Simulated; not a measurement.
Computed with an electronic-structure code on PBE0-D4/def2-TZVP structures; ΔE is electronic, products minus reactants. CBS: MP2 limit from def2 TZ/QZ plus the TZ coupled-cluster correction, frozen cores. DFT in def2-TZVPP. B3LYP here is the variant with VWN-RPA as its local correlation; programs differ in this. For Ga outer-core shells are correlated without core-valence functions, which leaves a few kJ/mol of doubt a bond. Scalar relativity is left out up to krypton. Each species was taken in one conformer, which may not be the lowest.

`[SiH3][S][GaH][SiH3]` + `[SiH3]C1=CN1` → `[SiH3]C1=CN1[SiH3]` + `[SiH3][GaH][SH]`  (ligand exchange at the Si–S bond)

`[SiH3][S][GaH][SiH3]`:

Z-matrix (Å, degrees):
```
Si
S 1 2.138
H 1 1.484 2 107.1
H 1 1.485 2 111.2 3 119.3
H 1 1.485 2 111.2 3 -119.3
Ga 2 2.211 1 99.0 3 -179.9
Si 6 2.403 2 116.2 1 179.6
H 6 1.570 2 115.5 1 -0.3
H 7 1.489 6 109.9 2 120.7
H 7 1.489 6 109.9 2 -120.7
H 7 1.486 6 111.4 2 -0.1
```

`[SiH3]C1=CN1`:

Cartesian coordinates in Å:
```
Si -0.719 0.492 1.206
C 0.275 -0.105 -0.209
C 1.284 -0.363 -0.952
N 0.109 -1.098 -1.397
H -1.840 1.323 0.698
H 0.150 1.303 2.094
H -1.274 -0.670 1.943
H 2.328 -0.300 -1.207
H -0.313 -0.583 -2.175
```

`[SiH3]C1=CN1[SiH3]`:

Z-matrix (Å, degrees):
```
Si
C 1 1.822
H 1 1.485 2 109.4
H 1 1.485 2 109.6 3 119.3
H 1 1.484 2 108.2 3 -120.1
C 2 1.282 1 164.7 3 138.3
N 2 1.611 1 136.7 3 -66.5
H 6 1.079 2 150.6 1 -16.2
Si 7 1.748 2 118.4 1 78.1
H 9 1.495 7 112.5 2 25.7
H 9 1.488 7 108.4 2 146.8
H 9 1.484 7 107.9 2 -94.8
```

`[SiH3][GaH][SH]`:

Z-matrix (Å, degrees):
```
Si
Ga 1 2.404
H 1 1.489 2 110.5
H 1 1.488 2 110.9 3 120.2
H 1 1.489 2 110.6 3 -119.5
S 2 2.205 1 118.6 3 -119.7
H 2 1.565 1 128.2 3 60.2
H 6 1.343 2 95.4 1 -0.0
```

Question: Is it downhill or uphill in electronic energy at CCSD(T)/CBS, and by how much? (Best estimate.)

Answer: the program gave: Uphill: ΔE = +0.37 eV.

Question: What do these levels give: ωB97X-V, ωB97M-V, B2PLYP, PBE, PBE0, B3LYP, HF/def2-TZVPP, CCSD/def2-TZVPP, CCSD(T)/def2-TZVPP, SCS-MP2/def2-QZVPP, HF/CBS(def2), MP2/CBS(def2)? (Best estimate.)

Answer: the program gave: ωB97X-V 0.37, ωB97M-V 0.35, B2PLYP 0.30, PBE 0.38, PBE0 0.42, B3LYP 0.30, HF/def2-TZVPP 0.34, CCSD/def2-TZVPP 0.35, CCSD(T)/def2-TZVPP 0.34, SCS-MP2/def2-QZVPP 0.34, HF/CBS(def2) 0.33, MP2/CBS(def2) 0.37 eV.

Largest T1 diagnostic among the species: 0.014.

From PBE to PBE0 (25 % exact exchange), in def2-TZVPP and without D4, ΔE moves by +0.04 eV.

Wall times of runs on species here (8 to 12 atoms): PBE0-D4/def2-TZVPP single point (4 runs), 3 to 4 s each; wB97X-V/def2-TZVPP single point (4 runs), 9 to 11 s each; wB97M-V/def2-TZVPP single point (4 runs), 13 to 14 s each; MP2/def2-QZVPP single point (4 runs), 22 to 28 s each; CCSD(T)/def2-TZVPP single point (4 runs), 56 s to 2.9 min each; PBE0-D4/def2-TZVP vibrational analysis (3 runs), 2.1 to 2.5 min each. They ran on 2 to 4 threads of various Arm Neoverse and Intel Xeon processors. The hosts were shared with other jobs. The program was a development build.
